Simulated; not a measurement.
Question: The mean radii <r> (bohr) of the occupied orbitals of an atom or ion are listed with their occupations. Calculated with a radial shooting solver on a logarithmic mesh with Libxc functionals: non-relativistic Kohn-Sham, LB94 model potential, spin-polarised, spherical densities, point nucleus.

orbital  occ.      <r>
1s down     1  0.01624
1s up       1  0.01624
2s up       1  0.06714
2s down     1  0.06718
2p up       3  0.05657
2p down     3  0.05661
3s up       1   0.1569
3s down     1   0.1568
3p up       3   0.1473

Name the element and its charge. Open shells, if any, are filled with parallel spins first.

Answer: Z = 93, neptunium, charge +78: Np78+ in [Ne] 3s2 3p3. The 1s radius gives Z: for a bare nucleus <r> = 1.5/Z, 0.01613 bohr for Z = 93, and screening makes it slightly larger (0.01624 here). The occupations add up to 15, and the charge is Z minus that.

Time and hardware: the run behind this needed 0.16 s of wall time on one thread (processor not recorded).
